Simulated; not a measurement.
Nudged elastic band run: CH8O2Si2

Input file:

```yaml
crystal:
  periodic: [false, false, false]
  atoms:
    - { symbol: O, position_ang: [-0.73828, 2.606418, 1.27057] }
    - { symbol: Si, position_ang: [-0.888344, 0.953006, 1.553562] }
    - { symbol: O, position_ang: [0.199119, 0.011239, 0.674526] }
    - { symbol: C, position_ang: [0.08869, -0.221172, -0.734287] }
    - { symbol: Si, position_ang: [1.255043, -1.667311, -1.181246] }
    - { symbol: H, position_ang: [-1.202039, 2.949976, 0.49505] }
    - { symbol: H, position_ang: [-2.27795, 0.508062, 1.206962] }
    - { symbol: H, position_ang: [-0.5142, 0.749579, 2.972434] }
    - { symbol: H, position_ang: [-0.952061, -0.47247, -1.023946] }
    - { symbol: H, position_ang: [0.372416, 0.68387, -1.306301] }
    - { symbol: H, position_ang: [1.181897, -1.922531, -2.657133] }
    - { symbol: H, position_ang: [2.659119, -1.313757, -0.810742] }
    - { symbol: H, position_ang: [0.836991, -2.89961, -0.444549] }
basis:
  gaussian: { orbitals: cc-pVDZ }
hamiltonian:
  xc: b3lyp
neb:
  order_check: false
  images: 5
  f_tol: 0.03
  max_iterations: 46
  final_atoms:
    - { symbol: O, position_ang: [-0.6076723, 2.30917609, 1.88137199] }
    - { symbol: Si, position_ang: [-0.83949323, 0.87897144, 1.04348466] }
    - { symbol: O, position_ang: [0.21957456, 0.87889404, -0.35712383] }
    - { symbol: C, position_ang: [-0.03753316, -0.43694793, -1.35967735] }
    - { symbol: Si, position_ang: [1.19306184, -1.74524013, -0.8539998] }
    - { symbol: H, position_ang: [-1.21109385, 3.03999519, 1.68899751] }
    - { symbol: H, position_ang: [-2.23228354, 0.76995768, 0.53536118] }
    - { symbol: H, position_ang: [-0.32060772, -0.23622761, 1.85249217] }
    - { symbol: H, position_ang: [-1.10048846, -0.660366, -1.14132075] }
    - { symbol: H, position_ang: [0.24119737, 1.64176477, -0.95217744] }
    - { symbol: H, position_ang: [0.86746529, -2.92238209, -1.72835851] }
    - { symbol: H, position_ang: [2.587434, -1.28095137, -1.16258622] }
    - { symbol: H, position_ang: [1.26084018, -2.2713451, 0.56843639] }
  initial_path:
    images:
      - { positions_ang: [[-0.73828, 2.606418, 1.27057], [-0.888344, 0.953006, 1.553562], [0.199119, 0.011239, 0.674526], [0.08869, -0.221172, -0.734287], [1.255043, -1.667311, -1.181246], [-1.202039, 2.949976, 0.49505], [-2.27795, 0.508062, 1.206962], [-0.5142, 0.749579, 2.972434], [-0.952061, -0.47247, -1.023946], [0.372416, 0.68387, -1.306301], [1.181897, -1.922531, -2.657133], [2.659119, -1.313757, -0.810742], [0.836991, -2.89961, -0.444549]] }
      - { positions_ang: [[-0.74990667, 2.5037256, 1.47319197], [-0.91486734, 0.91756848, 1.42559303], [0.07698895, 0.29946403, 0.355988], [0.03987726, -0.238913, -0.86381144], [1.24765375, -1.63665526, -1.08866274], [-0.90696337, 2.96352045, 0.77594127], [-2.30560527, 0.52248215, 1.10865921], [-0.45653208, 0.4471295, 2.66408044], [-1.00259678, -0.57048, -1.0316098], [0.28719968, 0.76252809, -1.37691515], [1.15361549, -2.15726004, -2.40421794], [2.63756189, -1.18657205, -0.87247351], [0.91397551, -2.66123894, -0.15086332]] }
      - { positions_ang: [[-0.76153335, 2.40103319, 1.67581394], [-0.94139068, 0.88213095, 1.29762405], [-0.0451411, 0.58768905, 0.03744999], [-0.00893548, -0.256654, -0.99333588], [1.2402645, -1.60599951, -0.99607949], [-0.61188775, 2.9770649, 1.05683253], [-2.33326054, 0.5369023, 1.01035642], [-0.39886416, 0.14468, 2.35572688], [-1.05313257, -0.66849001, -1.03927361], [0.20198336, 0.84118617, -1.4475293], [1.12533397, -2.39198908, -2.15130288], [2.61600478, -1.05938709, -0.93420501], [0.99096001, -2.42286788, 0.14282235]] }
      - { positions_ang: [[-0.77316002, 2.29834079, 1.87843591], [-0.96791403, 0.84669343, 1.16965508], [-0.16727114, 0.87591408, -0.28108801], [-0.05774822, -0.27439501, -1.12286033], [1.23287524, -1.57534377, -0.90349623], [-0.31681212, 2.99060936, 1.3377238], [-2.36091581, 0.55132246, 0.91205364], [-0.34119624, -0.15776951, 2.04737332], [-1.10366835, -0.76650001, -1.04693741], [0.11676704, 0.91984426, -1.51814345], [1.09705246, -2.62671812, -1.89838782], [2.59444767, -0.93220214, -0.99593652], [1.06794452, -2.18449682, 0.43650803]] }
      - { positions_ang: [[-0.71799745, 2.30195256, 1.8794146], [-0.9251071, 0.85745277, 1.12759827], [-0.03832257, 0.8769074, -0.30643328], [-0.05100987, -0.32857931, -1.20179934], [1.21960411, -1.63197589, -0.88699742], [-0.61490603, 3.0070713, 1.45481504], [-2.31803839, 0.62420086, 0.78648949], [-0.3343334, -0.18392221, 1.98241294], [-1.10260838, -0.73112201, -1.07839853], [0.15824382, 1.16048443, -1.32948811], [1.0205234, -2.72527278, -1.84171138], [2.59210978, -1.04845188, -1.05148642], [1.13224307, -2.21344625, 0.48048415]] }
      - { positions_ang: [[-0.66283487, 2.30556433, 1.8803933], [-0.88230016, 0.8682121, 1.08554147], [0.09062599, 0.87790072, -0.33177856], [-0.04427151, -0.38276362, -1.28073834], [1.20633297, -1.68860801, -0.87049861], [-0.91299994, 3.02353325, 1.57190627], [-2.27516096, 0.69707927, 0.66092533], [-0.32747056, -0.21007491, 1.91745255], [-1.10154842, -0.695744, -1.10985964], [0.1997206, 1.4011246, -1.14083277], [0.94399435, -2.82382743, -1.78503495], [2.58977189, -1.16470163, -1.10703632], [1.19654162, -2.24239567, 0.52446027]] }
      - { positions_ang: [[-0.6076723, 2.30917609, 1.88137199], [-0.83949323, 0.87897144, 1.04348466], [0.21957456, 0.87889404, -0.35712383], [-0.03753316, -0.43694793, -1.35967735], [1.19306184, -1.74524013, -0.8539998], [-1.21109385, 3.03999519, 1.68899751], [-2.23228354, 0.76995768, 0.53536118], [-0.32060772, -0.23622761, 1.85249217], [-1.10048846, -0.660366, -1.14132075], [0.24119737, 1.64176477, -0.95217744], [0.86746529, -2.92238209, -1.72835851], [2.587434, -1.28095137, -1.16258622], [1.26084018, -2.2713451, 0.56843639]] }
```

Command:

```bash
$ dft run input.yaml --threads 2 --pin off --max-ram 3072MiB --backend cpu --events-out ev --progress --plain --runs-dir out
```

Output, in part (warnings, iteration lines):

```
NEB end point (image 0): max|allowed force component| = 1.968e-2 eV/Å (the criterion of neb.relax_end_points is 1.000e-2)
NEB end point (image 6): max|allowed force component| = 9.394e-3 eV/Å (the criterion of neb.relax_end_points is 1.000e-2)
NEB iter   1: max|band force component| = 1.102e1 eV/Å  barrier→ = 4.9372 eV  barrier← = 1.4893 eV  Δτ_max = 0.1996 Å  (180 SCF iters)
NEB iter   2: max|band force component| = 3.699e0 eV/Å  barrier→ = 3.9272 eV  barrier← = 0.4793 eV  Δτ_max = 0.2000 Å  (142 SCF iters)
NEB iter   3: max|band force component| = 3.307e0 eV/Å  barrier→ = 3.6930 eV  barrier← = 0.2452 eV  Δτ_max = 0.1996 Å  (151 SCF iters)
NEB iter   4: max|band force component| = 1.191e0 eV/Å  barrier→ = 3.5474 eV  barrier← = 0.0996 eV  Δτ_max = 0.1996 Å  (144 SCF iters)
NEB iter   5: max|band force component| = 1.637e0 eV/Å  barrier→ = 3.4926 eV  barrier← = 0.0447 eV  Δτ_max = 0.0841 Å  (154 SCF iters)
NEB iter   6: max|band force component| = 1.726e0 eV/Å  barrier→ = 3.4887 eV  barrier← = 0.0408 eV  Δτ_max = 0.0420 Å  (141 SCF iters)
NEB iter   7: max|band force component| = 1.039e0 eV/Å  barrier→ = 3.4834 eV  barrier← = 0.0356 eV  Δτ_max = 0.0788 Å  (143 SCF iters)
NEB iter   8: max|band force component| = 5.083e-1 eV/Å  barrier→ = 3.4824 eV  barrier← = 0.0345 eV  Δτ_max = 0.0755 Å  (142 SCF iters)
NEB iter   9: max|band force component| = 3.382e-1 eV/Å  barrier→ = 3.4811 eV  barrier← = 0.0332 eV  CI = image 5  Δτ_max = 0.1661 Å  (130 SCF iters)
NEB iter  10: max|band force component| = 3.121e-1 eV/Å  barrier→ = 3.5083 eV  barrier← = 0.0604 eV  CI = image 5  Δτ_max = 0.1676 Å  (145 SCF iters)
NEB iter  11: max|band force component| = 5.738e-1 eV/Å  barrier→ = 3.5366 eV  barrier← = 0.0888 eV  CI = image 5  Δτ_max = 0.0840 Å  (143 SCF iters)
NEB iter  12: max|band force component| = 2.659e-1 eV/Å  barrier→ = 3.5462 eV  barrier← = 0.0983 eV  CI = image 5  Δτ_max = 0.0645 Å  (133 SCF iters)
NEB iter  13: max|band force component| = 1.681e-1 eV/Å  barrier→ = 3.5545 eV  barrier← = 0.1066 eV  CI = image 5  Δτ_max = 0.1673 Å  (135 SCF iters)
NEB iter  14: max|band force component| = 5.115e-1 eV/Å  barrier→ = 3.5923 eV  barrier← = 0.1445 eV  CI = image 5  Δτ_max = 0.0843 Å  (138 SCF iters)
NEB iter  15: max|band force component| = 3.993e-1 eV/Å  barrier→ = 3.5930 eV  barrier← = 0.1452 eV  CI = image 5  Δτ_max = 0.1690 Å  (136 SCF iters)
NEB iter  16: max|band force component| = 5.741e-1 eV/Å  barrier→ = 3.6077 eV  barrier← = 0.1598 eV  CI = image 5  Δτ_max = 0.1656 Å  (141 SCF iters)
NEB iter  17: max|band force component| = 7.476e-1 eV/Å  barrier→ = 3.6010 eV  barrier← = 0.1531 eV  CI = image 5  Δτ_max = 0.0843 Å  (127 SCF iters)
NEB iter  18: max|band force component| = 6.734e-1 eV/Å  barrier→ = 3.5939 eV  barrier← = 0.1460 eV  CI = image 5  Δτ_max = 0.1687 Å  (141 SCF iters)
NEB iter  19: max|band force component| = 5.464e-1 eV/Å  barrier→ = 3.5866 eV  barrier← = 0.1387 eV  CI = image 5  Δτ_max = 0.1821 Å  (136 SCF iters)
NEB iter  20: max|band force component| = 4.323e-1 eV/Å  barrier→ = 3.5804 eV  barrier← = 0.1325 eV  CI = image 5  Δτ_max = 0.1915 Å  (140 SCF iters)
NEB iter  21: max|band force component| = 3.722e-1 eV/Å  barrier→ = 3.5670 eV  barrier← = 0.1191 eV  CI = image 5  Δτ_max = 0.2000 Å  (142 SCF iters)
NEB iter  22: max|band force component| = 4.795e-1 eV/Å  barrier→ = 3.5570 eV  barrier← = 0.1091 eV  CI = image 5  Δτ_max = 0.0997 Å  (138 SCF iters)
NEB iter  23: max|band force component| = 4.324e-1 eV/Å  barrier→ = 3.5322 eV  barrier← = 0.0843 eV  CI = image 5  Δτ_max = 0.1004 Å  (133 SCF iters)
NEB iter  24: max|band force component| = 5.806e-1 eV/Å  barrier→ = 3.5334 eV  barrier← = 0.0856 eV  CI = image 5  Δτ_max = 0.0501 Å  (141 SCF iters)
NEB iter  25: max|band force component| = 6.487e-1 eV/Å  barrier→ = 3.5365 eV  barrier← = 0.0886 eV  CI = image 5  Δτ_max = 0.1003 Å  (134 SCF iters)
NEB iter  26: max|band force component| = 3.617e-1 eV/Å  barrier→ = 3.5279 eV  barrier← = 0.0800 eV  CI = image 5  Δτ_max = 0.1003 Å  (143 SCF iters)
NEB iter  27: max|band force component| = 2.003e-1 eV/Å  barrier→ = 3.5225 eV  barrier← = 0.0746 eV  CI = image 5  Δτ_max = 0.1693 Å  (142 SCF iters)
NEB iter  28: max|band force component| = 2.362e-1 eV/Å  barrier→ = 3.5141 eV  barrier← = 0.0662 eV  CI = image 5  Δτ_max = 0.0846 Å  (140 SCF iters)
NEB iter  29: max|band force component| = 2.753e-1 eV/Å  barrier→ = 3.5101 eV  barrier← = 0.0622 eV  CI = image 5  Δτ_max = 0.0423 Å  (145 SCF iters)
NEB iter  30: max|band force component| = 2.209e-1 eV/Å  barrier→ = 3.5057 eV  barrier← = 0.0579 eV  CI = image 5  Δτ_max = 0.0423 Å  (137 SCF iters)
NEB iter  31: max|band force component| = 1.234e-1 eV/Å  barrier→ = 3.5018 eV  barrier← = 0.0539 eV  CI = image 5  Δτ_max = 0.0818 Å  (138 SCF iters)
NEB iter  32: max|band force component| = 1.121e-1 eV/Å  barrier→ = 3.5007 eV  barrier← = 0.0529 eV  CI = image 5  Δτ_max = 0.0844 Å  (142 SCF iters)
NEB iter  33: max|band force component| = 1.398e-1 eV/Å  barrier→ = 3.5010 eV  barrier← = 0.0531 eV  CI = image 5  Δτ_max = 0.0423 Å  (142 SCF iters)
NEB iter  34: max|band force component| = 2.660e-1 eV/Å  barrier→ = 3.5011 eV  barrier← = 0.0533 eV  CI = image 5  Δτ_max = 0.0212 Å  (142 SCF iters)
NEB iter  35: max|band force component| = 1.743e-1 eV/Å  barrier→ = 3.4988 eV  barrier← = 0.0509 eV  CI = image 5  Δτ_max = 0.0423 Å  (147 SCF iters)
NEB iter  36: max|band force component| = 8.135e-2 eV/Å  barrier→ = 3.4965 eV  barrier← = 0.0487 eV  CI = image 5  Δτ_max = 0.0423 Å  (140 SCF iters)
NEB iter  37: max|band force component| = 2.105e-1 eV/Å  barrier→ = 3.4982 eV  barrier← = 0.0503 eV  CI = image 5  Δτ_max = 0.0211 Å  (142 SCF iters)
NEB iter  38: max|band force component| = 1.936e-1 eV/Å  barrier→ = 3.4988 eV  barrier← = 0.0510 eV  CI = image 5  Δτ_max = 0.0423 Å  (142 SCF iters)
NEB iter  39: max|band force component| = 1.637e-1 eV/Å  barrier→ = 3.5001 eV  barrier← = 0.0523 eV  CI = image 5  Δτ_max = 0.0838 Å  (142 SCF iters)
NEB iter  40: max|band force component| = 1.371e-1 eV/Å  barrier→ = 3.5029 eV  barrier← = 0.0550 eV  CI = image 5  Δτ_max = 0.1361 Å  (141 SCF iters)
NEB iter  41: max|band force component| = 1.212e-1 eV/Å  barrier→ = 3.5059 eV  barrier← = 0.0581 eV  CI = image 5  Δτ_max = 0.0688 Å  (142 SCF iters)
NEB iter  42: max|band force component| = 1.110e-1 eV/Å  barrier→ = 3.5065 eV  barrier← = 0.0587 eV  CI = image 5  Δτ_max = 0.0686 Å  (139 SCF iters)
NEB iter  43: max|band force component| = 8.685e-2 eV/Å  barrier→ = 3.5044 eV  barrier← = 0.0566 eV  CI = image 5  Δτ_max = 0.0690 Å  (145 SCF iters)
NEB iter  44: max|band force component| = 1.972e-1 eV/Å  barrier→ = 3.5047 eV  barrier← = 0.0568 eV  CI = image 5  Δτ_max = 0.0345 Å  (138 SCF iters)
NEB iter  45: max|band force component| = 1.862e-1 eV/Å  barrier→ = 3.5046 eV  barrier← = 0.0568 eV  CI = image 5  Δτ_max = 0.0685 Å  (141 SCF iters)
NEB iter  46: max|band force component| = 1.829e-1 eV/Å  barrier→ = 3.5048 eV  barrier← = 0.0570 eV  CI = image 5  Δτ_max = 0.0747 Å  (138 SCF iters)
Error: NEB band did not converge after 46 iterations: max|band force component| = 1.83e-1 eV/Å (threshold 3.0e-2); raise `neb.max_iterations` in a new run, which can start from the last band evaluated (`neb.initial_path`, with `crystal.atoms` and `neb.final_atoms` set to its first and last images), …
```

It did not converge within its limit. The band didn't meet its force threshold, so its energies are provisional: the largest band force was still 0.18 eV/Å, and over the last iterations the top stayed at 3.50 eV. Neighbouring images lie up to 2.6 Å apart, so the band is torn or far too coarse. The orbitals stay closed-shell, which can raise the energy where a bond breaks towards radicals; this wasn't checked here.

Final band (atoms are numbered from 1 in the order of the input):

| image | path coordinate (Å) | energy (eV) | C4–H10 (Å) | O3–H10 (Å) |
| --- | --- | --- | --- | --- |
| 0 | 0.00 | 0.00 | 1.11 | 2.10 |
| 1 | 1.59 | 0.02 | 1.11 | 2.11 |
| 2 | 3.17 | 0.04 | 1.11 | 2.10 |
| 3 | 4.76 | 0.03 | 1.11 | 2.10 |
| 4 | 6.35 | 0.28 | 1.10 | 1.93 |
| 5 | 7.93 | 3.50 | 2.17 | 0.96 |
| 6 | 10.57 | 3.45 | 2.14 | 0.97 |

Time of the run: 16 min on 2 threads of Intel(R) Xeon(R) Platinum 8259CL CPU @ 2.50GHz (Skylake/Cascade Lake) (shared host), peak memory 0.32 GiB.
